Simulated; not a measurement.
Results of a calculation; reference values are marked as such.
All-electron atom: Pr+ in [Kr] 4d10 4f3 5p6 6s1 5d2 (not the ground configuration).

Level of theory: scalar-relativistic Kohn-Sham, BLYP, spin-polarised, spherical densities, finite nucleus; open shells are filled with parallel spins first (spin-orbit coupling, left out, can overturn this in heavy ions); Fermi nuclear charge, rms radius 4.8919 fm (a radial shooting solver on a logarithmic mesh with Libxc functionals).

Energy parts (hartree):
total: -9234.6616
kinetic: 9807.1516
electron-nucleus: -22378.3178
Hartree: 3552.6585
exchange-correlation: -216.1539

Orbitals (lengths in bohr, moments of r in powers of bohr; r(90%) holds 90 % of the orbital's charge):
| orbital | occ. | eigenvalue (hartree) | r(90%) | <r^2> |
|---|---|---|---|---|
| 1s up | 1 | -1537.262 | 0.0435 | 0.0007896 |
| 1s down | 1 | -1537.262 | 0.0435 | 0.0007896 |
| 2s up | 1 | -247.6987 | 0.159 | 0.01253 |
| 2s down | 1 | -247.6956 | 0.159 | 0.01253 |
| 2p up | 3 | -221.7125 | 0.147 | 0.01000 |
| 2p down | 3 | -221.7101 | 0.147 | 0.01000 |
| 3s up | 1 | -53.79067 | 0.400 | 0.08479 |
| 3s down | 1 | -53.76072 | 0.399 | 0.08473 |
| 3p up | 3 | -45.55918 | 0.405 | 0.08481 |
| 3p down | 3 | -45.52925 | 0.405 | 0.08473 |
| 3d up | 5 | -33.99231 | 0.387 | 0.07219 |
| 3d down | 5 | -33.96791 | 0.386 | 0.07210 |
| 4s up | 1 | -11.08337 | 0.895 | 0.4375 |
| 4s down | 1 | -10.99669 | 0.894 | 0.4372 |
| 4p up | 3 | -8.39475 | 0.959 | 0.4946 |
| 4p down | 3 | -8.30771 | 0.959 | 0.4943 |
| 4d up | 5 | -4.54790 | 1.09 | 0.6124 |
| 4d down | 5 | -4.46012 | 1.09 | 0.6121 |
| 5p up | 3 | -1.17986 | 2.48 | 3.279 |
| 5p down | 3 | -1.10527 | 2.49 | 3.316 |
| 4f up | 3 | -0.50367 | 1.82 | 1.461 |
| 4f down | 0 | -0.41765 | 1.85 | 1.509 |
| 5d up | 2 | -0.37131 | 3.89 | 7.518 |
| 6s up | 1 | -0.34654 | 5.37 | 15.66 |
| 5d down | 0 | -0.31035 | 4.05 | 8.063 |

The highest occupied level is 6s up at -9.430 eV. The configuration is held as typed, so some empty levels lie below it. The spin density at the nucleus is 23.26 e/bohr^3 (1s 0.09, 2s -0.38, 3s -3.97, 4s -0.24, 6s 27.77). The electron density at the nucleus is 4.334e+05 e/bohr^3 (large components only). Spin moment in Bohr magnetons: 6. Summed over all electrons, <r^2> = 66.31 bohr^2, which gives a Langevin (diamagnetic) susceptibility term of -52.5 x 10^-6 cm^3/mol. The density falls to 0.001 e/bohr^3 at r = 4.76 bohr.

The calculation behind this needed 0.33 s (wall time) on one thread (processor not recorded).
